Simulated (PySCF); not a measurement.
Simulated C 1s region for `C[C@@H]([GeH3])[GeH2][O][SiH3]`, binding energy against the vacuum level.

Every computed line was given a Gaussian of 0.4 eV full width at half maximum and an area set by the number of equivalent atoms; the highest printed point is 100. The calculation used delta-SCF UKS SCAN, pcX-2 on the ionised atom, pcseg-1 elsewhere, spin-free X2C in PySCF 2.14.0.

binding energy (eV), intensity and a bar:
```
    289.5          0 
    289.6          2 
    289.7          8 ##
    289.8         25 #######
    289.9         56 #################
    290.0         89 ###########################
    290.1        100 ##############################
    290.2         79 ########################
    290.3         45 #############
    290.4         19 ######
    290.5         12 ###
    290.6         23 #######
    290.7         52 ################
    290.8         86 ##########################
    290.9        100 ##############################
    291.0         82 #########################
    291.1         48 ##############
    291.2         20 ######
    291.3          6 ##
    291.4          1
```

Question: How many maxima does the curve show, and how many computed lines lie under it?

Answer: The curve has 2 maxima (at 290.1 and 290.9 eV). Under it lie 2 lines from 2 inequivalent carbon sites.

Question: Decompose the envelope and assign each component. Numbering: `[CH3:1][C@@H:2]([GeH3:3])[GeH2:4][O:5][SiH3:6]`.

Answer: 
```csv
position (eV),relative area,line,atoms,environment
290.08,1,C 1s,C2,sp3 carbon bound to germanium
290.89,1,C 1s,C1,methyl carbon
```

Question: Above which line width would these two lines show one maximum?

Answer: Two equal Gaussians merge once their distance is under 2σ = FWHM/1.177. With 0.81 eV between them that is a full width over 0.95 eV.

The listed C 1s values span 0.81 eV, from C2 (bonded to C, H and 2 Ge) to C1 (bonded to C and 3 H).

The curve has no shake-up lines and no vibrational structure. Geometry: PBE0-D3(BJ)/def2-SVP, one conformer, isolated molecule.

The values belong to the conformer `[CH3:1][C@@H:2]([GeH3:3])[GeH2:4][O:5][SiH3:6]`: C1–C2–Ge4–O5 -164°, C2–Ge4–O5–Si6 -69°.

Timing: the PySCF run behind this (18 atoms in its input) took 56 s on one thread of Arm Neoverse V2, with a peak memory of 0.86 GiB. The host was shared with other jobs.
